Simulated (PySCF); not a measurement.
Predicted microwave data (PBE0/def2-SVPD in PySCF (dipole) on a GFN2-xTB geometry, gas phase) for one isomer of C5H10FN:

| Item | Value |
| --- | --- |
| Rotational constants | A = 2845, B = 2535, C = 1943 MHz |
| Dipole components | \|μa\| = 0.92 D, \|μb\| = 0.91 D, \|μc\| = 0.97 D |
| Inertial defect | -116.91 u·Å² |
| κ | 0.31 |

Question: Which structure is it? (One computed conformer of each.)
A. `[CH3:1]/[C:2]([F:3])=[C:4](\[CH3:5])[CH2:6][NH2:7]` with C2–C4–C6–N7 121°, C4–C6–N7–H 177° and -64°
B. `[CH2:1]=[N:2][C:3]([CH3:4])([CH3:5])[CH2:6][F:7]` with C1–N2–C3–C4 -139°, N2–C3–C6–F7 -68°

Answer: B. It is C=NC(C)(C)CF, an asymmetric top, point group C1. The candidates at the same level (rigid rotor, commonest isotopes):

```
        SMILES  A (MHz)  B (MHz)  C (MHz)  μa (D)  μb (D)  μc (D)  Δ (u·Å²)  point group           rotor
  C=NC(C)(C)CF     2845     2535     1943    0.92    0.91    0.97   -116.91           C1  asymmetric top
C/C(F)=C(\C)CN     3855     1874     1377    0.03    0.46    0.13    -33.85           C1  asymmetric top
```

`C/C(F)=C(\C)CN` has A 36 % too high. No structure here is proved a minimum.

Of two timed runs behind this (TDDFT PBE0/def2-SVPD; inputs of 17 atoms), the shorter took 84 s of wall time and the longer 99 s, on one thread of AMD EPYC (where recorded). Some hosts were shared, so the times are rough.
